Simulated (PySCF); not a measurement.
Al(H)2(F)(HNMe2) (C₂H₉AlFN), SMILES CNC.[F][AlH2] (of its parts, which are bonded in the computed structure), neutral, multiplicity 1. Atoms are numbered in the order given.

```xyz
14

Al     1.0240     0.6768     0.2739
H      2.1088    -0.1483     1.1131
H      1.3209     1.1884    -1.2130
F      0.0235     1.6894     1.1976
C      0.1446    -1.8249    -0.9645
N     -0.3701    -0.7831    -0.0734
C     -1.6273    -0.1855    -0.5361
H     -0.5895    -2.6327    -1.1175
H      0.3874    -1.3746    -1.9375
H      1.0667    -2.2453    -0.5394
H     -0.5265    -1.1924     0.8504
H     -2.4182    -0.9431    -0.6610
H     -1.4478     0.3082    -1.5021
H     -1.9391     0.5802     0.1856
```
Charge 0, spin multiplicity 1.

The structure is a stationary point at PBE0-D3(BJ)/def2-SVP.

Calculation: PBE/def2-TZVP in PySCF.

Atomic charges (e):

```json
[
 {"atom": "Al1", "IAO": "0.79", "Mulliken": "0.30"},
 {"atom": "H2", "IAO": "[?]", "Mulliken": "-0.14"},
 {"atom": "H3", "IAO": "[?]", "Mulliken": "-0.15"},
 {"atom": "F4", "IAO": "-0.59", "Mulliken": "-0.38"},
 {"atom": "C5", "IAO": "-0.33", "Mulliken": "-0.31"},
 {"atom": "N6", "IAO": "[?]", "Mulliken": "-0.13"},
 {"atom": "C7", "IAO": "-0.33", "Mulliken": "-0.32"},
 {"atom": "H8", "IAO": "[?]", "Mulliken": "0.13"},
 {"atom": "H9", "IAO": "[?]", "Mulliken": "0.15"},
 {"atom": "H10", "IAO": "[?]", "Mulliken": "0.16"},
 {"atom": "H11", "IAO": "0.28", "Mulliken": "0.23"},
 {"atom": "H12", "IAO": "[?]", "Mulliken": "0.13"},
 {"atom": "H13", "IAO": "[?]", "Mulliken": "0.15"},
 {"atom": "H14", "IAO": "[?]", "Mulliken": "0.18"}
]
```

Q: Fill in the missing entries. (The exact figures need the calculation; the answer reports its results.)

A: 
- H2, IAO: -0.24
- H3, IAO: -0.24
- N6, IAO: -0.31
- H8, IAO: 0.15
- H9, IAO: 0.17
- H10, IAO: 0.17
- H12, IAO: 0.14
- H13, IAO: 0.17
- H14, IAO: 0.18
